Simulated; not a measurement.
Values are calculated unless marked as measured or tabulated.
Dispersion coefficients C6 (hartree bohr^6) between ground-configuration atoms and ions, from the Casimir-Polder integral (3/pi) of alpha_A(iw) alpha_B(iw). Level of theory: non-relativistic Kohn-Sham, LB94 model potential, spin-polarised, spherical densities, point nucleus; open shells are filled with parallel spins first (spin-orbit coupling, left out, can overturn this in heavy ions) (a radial shooting solver on a logarithmic mesh with Libxc functionals). Response by self-consistent Sternheimer equations with the Hartree and adiabatic LDA kernel. For heavy and open-shell atoms this level of theory can miss by tens of per cent.

| C6 | Rn+ | Lu | Sb2+ | Fr | At | B+ |
|---|---|---|---|---|---|---|
| Rn+ | 235.1 |  |  |  |  |  |
| Lu | 500.1 | 1463 |  |  |  |  |
| Sb2+ | 147.3 | 320.0 | 92.47 |  |  |  |
| Fr | 775.9 | 2599 | 500.5 | 5246 |  |  |
| At | 330.7 | 759.8 | 208.0 | 1207 | 474.8 |  |
| B+ | 78.73 | 196.1 | 49.74 | 318.9 | 115.7 | 28.86 |

Static polarisabilities (bohr^3): Rn+ ([Hg] 6p5) 22.94, Lu ([Xe] 4f14 5d1 6s2) 111.2, Sb2+ ([Kr] 4d10 5s2 5p1) 15.20, Fr ([Rn] 7s1) 323.8, At ([Hg] 6p5) 38.56, B+ ([He] 2s2) 10.93. The combination rule 2 Ca Cb / ((alpha_b/alpha_a) Ca + (alpha_a/alpha_b) Cb) gives 477.2 for Lu-Rn+, against 500.1 from the integral.

Time and hardware: 6 timed runs behind this needed 0.19 to 2.4 s of wall time each (median 2.2 s), on one thread (processor not recorded).
